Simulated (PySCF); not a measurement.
Electrostatic solvation of a mixed set.

Level: PBE0/pcSseg-1 in PySCF, non-relativistic, each on one gas-phase PBE0-D3(BJ)/def2-SVP geometry that isn't relaxed in the solvent. The solvent is an IEF-PCM continuum (van der Waals radii × 1.2). Specific hydrogen bonds and non-electrostatic terms are outside this model. Spin–orbit coupling is left out although an atom past zinc is present.

Problem. Order them by E(solvent) − E(gas) in dichloromethane (ε = 8.93), most negative first (kJ/mol).
A. `[CH:1]#[C:2][CH2:3][CH2:4][As:5]([CH3:6])[CH3:7]` with C2–C3–C4–As5 178°, C3–C4–As5–C6 174°
B. `[CH3:1][C:2]#[C:3][CH2:4][As:5]([CH3:6])[CH3:7]` with C3–C4–As5–C6 -68°
C. `[CH:1]#[C:2][CH2:3][AsH:4][CH2:5][CH2:6][CH3:7]` with C2–C3–As4–C5 40°, C3–As4–C5–C6 71°, As4–C5–C6–C7 177°
D. `[CH3:1][C:2]#[C:3][CH:4]1[CH2:5][CH2:6][GeH2:7][CH2:8][CH2:9]1` with C3–C4–C5–C6 -170°, C4–C5–C6–Ge7 -56°, C5–C6–Ge7–C8 43°, C6–Ge7–C8–C9 -43°

Solution. A (-17.4), B (-15.6), C (-14.2), D (-11.4).

```
                   SMILES  charge  ΔE (kJ/mol)  polarisation term (kJ/mol)  HOMO shift (eV)  dipole gas (D)  dipole solvent (D)  atoms
            C#CCC[As](C)C       0        -17.4                       -19.2            +0.05            1.14                1.49     18
            CC#CC[As](C)C       0        -15.6                       -17.8            -0.07            0.91                1.31     18
             C#CC[AsH]CCC       0        -14.2                       -15.4            -0.02            0.63                0.68     18
CC#CC1C[CH2][GeH2][CH2]C1       0        -11.4                       -12.6            -0.13            0.71                0.81     23
```

The polarisation term is half the interaction of the solute with the induced surface charges.

Timing: 8 timed runs behind this (PBE0/pcSseg-1 NMR shielding; inputs of 18 to 23 atoms) took 29 to 68 s of wall time each (median 51 s), on one thread of Arm Neoverse N1 or Arm Neoverse V2. The hosts were shared with other jobs.
